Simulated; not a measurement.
The radon ion Rn7+, configuration [Xe] 4f14 5d10 6s1 (the NIST ground configuration).

All-electron calculation, non-relativistic Kohn-Sham, r2SCAN, spin-polarised, spherical densities, point nucleus; open shells are filled with parallel spins first (spin-orbit coupling, left out, can overturn this in heavy ions); meta-GGA in the generalised Kohn-Sham scheme; relativity is left out, which matters for an element this heavy. Program: a radial shooting solver on a logarithmic mesh with Libxc functionals.

Energy parts (eV):
| part | energy |
|---|---|
| total | -594856.09 |
| kinetic | 594731.72 |
| electron-nucleus | -1407012.38 |
| Hartree | 228017.36 |
| exchange-correlation | -10592.80 |

Orbitals (lengths in bohr, moments of r in powers of bohr):
| orbital | occ. | eigenvalue (eV) | <1/r> |
|---|---|---|---|
| 1s up | 1 | -87439.97 | 85.44 |
| 1s down | 1 | -87439.92 | 85.44 |
| 2s up | 1 | -15010.96 | 20.21 |
| 2s down | 1 | -15010.95 | 20.21 |
| 2p up | 3 | -14480.75 | 20.23 |
| 2p down | 3 | -14480.73 | 20.23 |
| 3s up | 1 | -3736.695 | 7.911 |
| 3s down | 1 | -3736.674 | 7.911 |
| 3p up | 3 | -3482.091 | 7.862 |
| 3p down | 3 | -3482.066 | 7.862 |
| 3d up | 5 | -3007.470 | 7.796 |
| 3d down | 5 | -3007.447 | 7.796 |
| 4s up | 1 | -947.7638 | 3.528 |
| 4s down | 1 | -947.6977 | 3.528 |
| 4p up | 3 | -832.7401 | 3.442 |
| 4p down | 3 | -832.6699 | 3.442 |
| 4d up | 5 | -619.9510 | 3.274 |
| 4d down | 5 | -619.8772 | 3.274 |
| 4f up | 7 | -329.7773 | 2.996 |
| 4f down | 7 | -329.7006 | 2.997 |
| 5s up | 1 | -247.0261 | 1.560 |
| 5s down | 1 | -246.8475 | 1.560 |
| 5p up | 3 | -205.5113 | 1.466 |
| 5p down | 3 | -205.3151 | 1.467 |
| 5d up | 5 | -134.9849 | 1.255 |
| 5d down | 5 | -134.5930 | 1.260 |
| 6s up | 1 | -89.1242 | 0.7131 |
| 6s down | 0 | -86.2239 | 0.7193 |
| 6p up | 0 | -76.1004 | 0.6593 |
| 6p down | 0 | -73.4137 | 0.6527 |
| 7s up | 0 | -39.8933 | 0.4699 |

The highest occupied level is 6s up at -89.124 eV. Virial ratio -V/T = 2.00021. The electron density at the nucleus is 4.579e+05 e/bohr^3. Summed over all electrons, <r^2> = 29.49 bohr^2, which gives a Langevin (diamagnetic) susceptibility term of -23.4 x 10^-6 cm^3/mol. The density falls to 0.001 e/bohr^3 at r = 2.92 bohr. The spin density at the nucleus is 68.48 e/bohr^3 (1s 0.28, 2s 0.12, 3s 0.09, 4s 0.00, 5s 0.25, 6s 67.73). For comparison, the ionisation energy in NIST's Atomic Spectra Database is 102 eV (theoretical). In exact Kohn-Sham theory the highest level is minus the ionisation energy, but local and semilocal functionals leave it too shallow, through self-interaction and a potential that decays too fast; potentials with the right tail come closer. Spin moment in Bohr magnetons: 1.

The calculation behind this took 0.19 s of wall time on one thread (processor not recorded).
